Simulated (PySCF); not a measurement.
These 3 structures share the formula C3H7FOSi. Method used: PBE0-D3(BJ)/def2-SVP geometry optimisation, gas phase (PySCF 2.14.0). One conformer each; no zero-point energy, no entropy. No frequencies were run at this level. Point groups hold within 0.08 Å.

Task: Order them by energy at this level, lowest first, and give relative energies in kcal/mol.
A. `[CH2:1]=[C:2]([CH2:3][F:4])[SiH2:5][OH:6]` with C1–C2–C3–F4 -146°, C1–C2–Si5–O6 118°, C2–Si5–O6–H 41°
B. `C[Si@@H]1OC[C@H]1F`
C. `[O:1]=[C:2]([SiH3:3])[CH2:4][CH2:5][F:6]` with O1–C2–C4–C5 112°, C2–C4–C5–F6 60°

Result: A (0.0), B (0.8), C (23.6).

As drawn, the lowest has an O–H bond, an Si–O bond and a C=C bond outside aromatic rings, which the highest lacks; the highest has a C=O bond, which the lowest lacks. Neighbours under 2.5 kcal/mol apart (C=C(CF)[SiH2]O and C[Si@@H]1OC[C@H]1F) can change places with a better method, another conformer or zero-point energy.

```
            SMILES      E (Eh)  E rel (kcal/mol)  dipole (D)  point group     A, B, C (MHz)
    C=C(CF)[SiH2]O  -582.35415               0.0        2.80           C1  3298, 2573, 1627
C[Si@@H]1OC[C@H]1F  -582.35289               0.8        2.01           C1  4664, 2221, 1735
    O=C([SiH3])CCF  -582.31652              23.6        2.32           C1  3515, 2282, 1524
```

Task: How do the relative energies change in single points at PBE0/pcSseg-1 (no added dispersion term) on the same geometries?

Result: 
```json
{"SMILES": "C=C(CF)[SiH2]O", "PBE0-D3(BJ)/def2-SVP (kcal/mol)": "0.0", "PBE0/pcSseg-1 (kcal/mol)": "0.0", "shift": "0.0"}
{"SMILES": "C[Si@@H]1OC[C@H]1F", "PBE0-D3(BJ)/def2-SVP (kcal/mol)": "0.8", "PBE0/pcSseg-1 (kcal/mol)": "1.4", "shift": "+0.6"}
{"SMILES": "O=C([SiH3])CCF", "PBE0-D3(BJ)/def2-SVP (kcal/mol)": "23.6", "PBE0/pcSseg-1 (kcal/mol)": "24.7", "shift": "+1.1"}
```

Each column counts from its own lowest isomer. The order is unchanged; the largest shift is 1.1 kcal/mol.

Wall-clock times with 13 atoms in the input: PBE0/pcSseg-1 NMR shielding (3 runs), 12 to 24 s each; PBE0-D3(BJ)/def2-SVP geometry optimisation (3 runs), 30 to 56 s each. They ran on one thread of Arm Neoverse V1. The times give a sense of scale, and aren't a controlled comparison. The hosts were shared with other jobs, which can slow a run.
